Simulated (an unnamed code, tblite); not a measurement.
Removing and adding an electron: Ru(AsH3)2(CO)3 (C3H6As2O3Ru). The state is a singlet with charge 0. Geometry: PBE0-D4/def2-SVP. The unnamed code, gas phase; energy differences of separate SCF runs; the oxidised species was run as a doublet alone; the reduced species was run as a doublet alone.

```csv
atom,x (Å),y (Å),z (Å)
Ru1,-0.001,0.001,0.002
As2,0.959,-0.876,-2.022
H3,1.392,0.080,-3.111
H4,0.146,-1.819,-2.880
H5,2.226,-1.698,-1.946
As6,-0.961,0.878,2.026
H7,-2.463,0.875,2.197
H8,-0.710,2.321,2.401
H9,-0.596,0.250,3.352
C10,0.259,1.780,-0.650
O11,0.420,2.851,-1.046
C12,1.373,-0.855,1.021
O13,2.201,-1.375,1.631
C14,-1.632,-0.927,-0.372
O15,-2.613,-1.486,-0.604
```

In the def2 sets Ru takes a core potential; there is no spin–orbit coupling. The xTB rows come from tblite. HOMO above LUMO, or a gap near zero within one spin, warns that the state may not be the lowest or that an electron is smeared out.

```csv
level,−HOMO (eV),vertical IE (eV),−LUMO (eV),vertical EA (eV),HOMO–LUMO gap (eV),IE − EA (eV),remarks
GFN1-xTB,10.86,13.42,7.71,5.14,3.15,8.28,–
GFN2-xTB,9.84,12.36,7.05,4.51,2.79,7.85,–
PBE-D4/def2-TZVP,5.07,7.56,2.08,–,2.99,–,gap within one spin near zero (+1 doublet)
PBE-D4/def2-TZVPD,5.11,–,2.20,0.38,2.91,–,HOMO above zero (-1 doublet)
r2SCAN-D4/def2-TZVP,5.25,7.58,1.86,–,3.39,–,–
r2SCAN-D4/def2-TZVPD,5.27,–,1.92,0.19,3.35,–,HOMO above zero (-1 doublet)
PBE0-D4/def2-TZVP,6.05,7.55,1.06,–,4.99,–,–
PBE0-D4/def2-TZVPD,6.08,–,1.23,0.12,4.85,–,HOMO above zero (-1 doublet)
```

Relaxing the reduced species (PBE0-D4/def2-SVPD) changes its energy by -0.46 eV at PBE0-D4/def2-TZVPD, so the adiabatic electron affinity to this nearest minimum is 0.58 eV. At PBE-D4/def2-TZVPD it is 0.87 eV.     A HOMO above zero means that the electron is unbound at that level or that self-interaction error raises the level; the energy of removing that electron tells which. Raw xTB energy differences between charge states are shifted by several eV; the methods need an empirical correction for them.

Timing (inputs of 15 atoms, on AMD EPYC 7R13 or Arm Neoverse V2): r2SCAN-D4/def2-TZVPD single point in the unnamed code (2 runs), 9.5 to 27 s each on 2 to 4 threads, plus one NVIDIA H100 GPU for one of the runs. Each time covers all that its run computed. The hosts and some GPUs were shared, and the unnamed code was a development build.
